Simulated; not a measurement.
Reactions of `OB(O)O`.

Gas-phase electronic energies from the program, PBE0-D4/def2-TZVP geometries. CCSD(T)/CBS adds triple-zeta CCSD(T) − MP2 to the extrapolated MP2 energy (def2 sets, frozen cores). Small cases extrapolate CCSD(T) itself. Functionals use def2-TZVPP. Open shells (•) are unrestricted, without spin–orbit coupling. Spin–orbit coupling would lower the free atoms: a little for B, O. def2 core potentials past Kr. For Ge, I, Sn, Te, Ti outer-core shells are correlated without core-valence functions, so the limit isn't a true one: a few kJ/mol of doubt a bond, and 10 to 20 or more in all where bonds break to atoms. Scalar relativity is left out up to krypton. One conformer a species, not always the lowest.

```
                                                                                  reaction  PBE-D4 (kcal/mol)  ωB97M-V (kcal/mol)  ωB97X-V (kcal/mol)  CCSD/CBS(def2) (kcal/mol)
                                          `OB(O)O` + `[OH][GeH3]` → `OB(O)[O][GeH3]` + H₂O               -1.3                -2.0                -1.9                       -2.8
                                                               `OB(O)O` → B• + 3 H• + 3 O•              749.7               736.2               730.7                      720.7
                                                      `OB(O)O` + `CCI` → `OB(O)CI` + CH₃OH               42.5                44.5                43.9                       45.2
`OB(O)O` + `C[SiH2][S][Ti]([Cl])([Cl])[Cl]` → `C[SiH2]SB(O)O` + `[OH][Ti]([Cl])([Cl])[Cl]`               10.1                 9.2                 7.3                       10.5
                    `OB(O)O` + `[CH3][SnH]([NH2])[Cl]` → `CB(O)O` + `[NH2][SnH]([OH])[Cl]`               19.3                21.4                20.6                       21.8
                             `OB(O)O` + `F[SiH2]C[SiH2]Cl` → `OB(O)[SiH2]F` + `OC[SiH2]Cl`               60.9                67.1                64.7                       68.0
                            `OB(O)O` + `[SiH3]C[O][SnH3]` → `OB(O)OC[SiH3]` + `[OH][SnH3]`                3.8                 3.4                 3.4                        4.0
                                               `OB(O)O` + `O[SiH3]` → `OB(O)O[SiH3]` + H₂O               -0.3                -0.7                -0.7                       -1.7
                           `OB(O)O` + `C[SiH2][Te][SiH3]` → `C[SiH2][Te]B(O)O` + `O[SiH3]`               16.9                15.8                15.5                       15.6
                                             `OB(O)O` + `Fc1ccsc1` → `OB(O)c1ccsc1` + `OF`               97.6               104.0               103.0                      106.4
```

Question: Give the CCSD(T)/CBS values in the same order. (An estimate is asked.)

Answer: the program gave: -3.0, 734.2, 44.8, 12.8, 21.3, 67.3, 4.0, -1.7, 15.2, 103.9 kcal/mol.

Largest T1 diagnostic: 0.024, for `[OH][Ti]([Cl])([Cl])[Cl]`.

Extrapolated directly: `OB(O)O` → B• + 3 H• + 3 O•.

Wall times of runs on species here (3 to 13 atoms): PBE-D4/def2-TZVPP single point (26 runs), 0.25 to 3.9 s each on 2 to 4 threads, plus one NVIDIA H100 GPU for 5 of the runs; PBE0-D4/def2-TZVPP single point (26 runs), 0.2 to 7 s each on 2 to 4 threads, plus one NVIDIA H100 GPU for 5 of the runs; wB97X-V/def2-TZVPP single point (26 runs), 0.5 to 11 s each on 2 to 4 threads, plus one NVIDIA H100 GPU for 5 of the runs; wB97M-V/def2-TZVPP single point (26 runs), 0.55 to 16 s each on 2 to 4 threads, plus one NVIDIA H100 GPU for 5 of the runs; PBE0-D4/def2-TZVP relaxation (26 runs), 0.8 to 83 s each on 2 to 4 threads, plus one NVIDIA H100 GPU for 6 of the runs; PBE0-D4/def2-TZVP vibrational analysis (20 runs), 0.8 s to 3.6 min each on 2 to 4 threads, plus one NVIDIA H100 GPU for 2 of the runs. They ran on various AMD EPYC, Arm Neoverse and Intel Xeon processors (where recorded). Some hosts and some GPUs were shared with other jobs. The program was a development build.
